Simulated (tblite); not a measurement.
Compound: C₆H₄F₃O₂P.
Bonds: C1–C2, C2–O3 (aromatic), O3–C4 (aromatic), C4–C5, C5–F6, C5–F7, C5–F8, C4–P9 (aromatic), P9–C10 (aromatic), C10–C11, C11–O12 (double), C2–C10 (aromatic). Hydrogens: H13, H14, H15 on C1; H16 on C11.

Computed with GFN2-xTB (tblite), gas phase: L-BFGS steps from a force-field or distance-geometry start until the largest atomic force falls under 0.01 eV/Å.

Step 3: E = -1080.5156 eV
```
atom  x, y, z in Å  |  force x, y, z in eV/Å
C1     -1.5571   -1.5237   -0.1191    0.175  -0.034   0.020
C2     -0.5696   -0.4228   -0.0604    0.136  -0.261  -0.025
O3      0.7261   -0.7259   -0.0468   -0.112   0.344  -0.090
C4      1.5228    0.3888    0.0316   -0.337  -0.336   0.063
C5      3.0242    0.1313    0.0584   -0.737   0.220   0.061
F6      3.6358    0.9035    0.9709   -0.074   0.059  -0.107
F7      3.6052    0.4164   -1.1267   -0.092  -0.187   0.267
F8      3.3186   -1.1345    0.3786   -0.084   0.203  -0.253
P9      0.6305    1.8594    0.1102    0.001   0.204   0.019
C10    -0.9012    0.9172    0.0276    0.328   0.109  -0.039
C11    -2.3010    1.3952    0.0340   -0.089  -0.526  -0.015
O12    -3.2706    0.6636   -0.0271    0.735   0.506   0.048
H13    -1.0947   -2.4824   -0.3060    0.246  -0.116  -0.050
H14    -2.2901   -1.3119   -0.8969   -0.077  -0.028   0.210
H15    -2.0410   -1.5546    0.8547   -0.327  -0.079  -0.089
H16    -2.4454    2.4895    0.1056    0.308  -0.078  -0.019
```

Step 4: E = -1080.5648 eV
```
atom  x, y, z in Å  |  force x, y, z in eV/Å
C1     -1.5537   -1.5280   -0.1179    0.155  -0.079   0.054
C2     -0.5667   -0.4299   -0.0614   -0.069   0.137  -0.002
O3      0.7243   -0.7207   -0.0507   -0.126  -0.177  -0.080
C4      1.5020    0.3823    0.0342    0.171   0.253   0.082
C5      2.9964    0.1392    0.0607   -0.152   0.026   0.078
F6      3.6336    0.9022    0.9630   -0.253   0.192   0.052
F7      3.6022    0.4072   -1.1107   -0.197   0.016  -0.100
F8      3.3176   -1.1222    0.3672   -0.245  -0.048  -0.076
P9      0.6364    1.8718    0.1112   -0.177  -0.125   0.004
C10    -0.8875    0.9168    0.0257    0.115   0.054  -0.021
C11    -2.2913    1.3885    0.0348    0.496   0.098   0.004
O12    -3.2578    0.6722   -0.0264    0.105  -0.090   0.010
H13    -1.0860   -2.4853   -0.3078    0.179  -0.079  -0.023
H14    -2.2906   -1.3131   -0.8863   -0.112  -0.031   0.056
H15    -2.0520   -1.5568    0.8483   -0.243  -0.106  -0.029
H16    -2.4346    2.4848    0.1046    0.352  -0.041  -0.007
```

Step 5: E = -1080.5798 eV
```
atom  x, y, z in Å  |  force x, y, z in eV/Å
C1     -1.5511   -1.5308   -0.1169    0.079  -0.023   0.046
C2     -0.5665   -0.4292   -0.0616   -0.102  -0.009  -0.004
O3      0.7218   -0.7222   -0.0531   -0.015  -0.094  -0.053
C4      1.4981    0.3843    0.0362    0.129   0.174   0.062
C5      2.9863    0.1419    0.0624    0.062  -0.013   0.042
F6      3.6292    0.9046    0.9613   -0.276   0.201   0.089
F7      3.5983    0.4047   -1.1073   -0.220   0.073  -0.170
F8      3.3136   -1.1191    0.3627   -0.280  -0.096  -0.008
P9      0.6359    1.8741    0.1116   -0.141  -0.114   0.010
C10    -0.8817    0.9166    0.0247   -0.003   0.094  -0.010
C11    -2.2824    1.3874    0.0351    0.414   0.145  -0.003
O12    -3.2513    0.6742   -0.0259    0.092  -0.128   0.010
H13    -1.0807   -2.4872   -0.3087    0.155  -0.046  -0.008
H14    -2.2921   -1.3140   -0.8820   -0.075  -0.050   0.034
H15    -2.0587   -1.5591    0.8457   -0.174  -0.114  -0.035
H16    -2.4262    2.4828    0.1042    0.357  -0.003  -0.003
```

Step 6: E = -1080.6089 eV
```
atom  x, y, z in Å  |  force x, y, z in eV/Å
C1     -1.5451   -1.5366   -0.1139   -0.120  -0.047   0.008
C2     -0.5679   -0.4301   -0.0623   -0.059  -0.098   0.009
O3      0.7174   -0.7239   -0.0592    0.146   0.048   0.015
C4      1.4911    0.3891    0.0417   -0.030  -0.003   0.000
C5      2.9679    0.1475    0.0668    0.331  -0.052  -0.069
F6      3.6123    0.9150    0.9603   -0.251   0.145   0.108
F7      3.5840    0.4016   -1.1048   -0.220   0.162  -0.214
F8      3.2973   -1.1151    0.3535   -0.267  -0.128   0.131
P9      0.6316    1.8770    0.1129    0.028   0.000   0.031
C10    -0.8701    0.9185    0.0225   -0.104  -0.085   0.002
C11    -2.2570    1.3866    0.0353    0.020   0.170  -0.016
O12    -3.2315    0.6774   -0.0244    0.120  -0.110   0.016
H13    -1.0653   -2.4924   -0.3106    0.052   0.093   0.043
H14    -2.2967   -1.3175   -0.8717    0.025  -0.090  -0.014
H15    -2.0771   -1.5670    0.8392    0.007  -0.120  -0.055
H16    -2.3984    2.4788    0.1033    0.321   0.115   0.005
```

Problem. Estimate the geometry and energy of step 7. (The exact step hangs on the optimiser's Hessian estimate; all steps are aligned on step 6, rigid shifts and turns removed.)

Solution. E = -1080.6243 eV, largest force 0.317 eV/Å
```
atom  x, y, z in Å  |  force x, y, z in eV/Å
C1     -1.5433   -1.5411   -0.1121   -0.164  -0.017  -0.017
C2     -0.5691   -0.4311   -0.0624   -0.009  -0.195   0.015
O3      0.7166   -0.7238   -0.0625    0.157   0.080   0.049
C4      1.4878    0.3917    0.0449   -0.075  -0.078  -0.041
C5      2.9627    0.1499    0.0682    0.233  -0.033  -0.110
F6      3.5979    0.9241    0.9621   -0.171   0.062   0.066
F7      3.5717    0.4030   -1.1079   -0.165   0.163  -0.154
F8      3.2828   -1.1157    0.3506   -0.181  -0.075   0.167
P9      0.6287    1.8780    0.1141    0.129   0.063   0.041
C10    -0.8648    0.9175    0.0213   -0.097  -0.114   0.013
C11    -2.2426    1.3885    0.0350   -0.147   0.110  -0.017
O12    -3.2170    0.6779   -0.0232    0.074  -0.054   0.018
H13    -1.0554   -2.4938   -0.3109    0.000   0.126   0.060
H14    -2.2993   -1.3211   -0.8664    0.068  -0.107  -0.054
H15    -2.0880   -1.5738    0.8349    0.093  -0.119  -0.041
H16    -2.3764    2.4788    0.1029    0.256   0.187   0.005
```

The energy changes by -0.0155 eV. The first-order estimate −F·Δx gives -0.0209 eV and the mean of the old and new forces, exact on a quadratic surface, -0.0154 eV. The step makes an angle of 57° with the force vector and moves no atom by more than 0.022 Å.

The cost below is that of the whole relaxation. The run took 2.4 s on one thread, Intel Xeon at 2.50 GHz (x86_64), shared host.
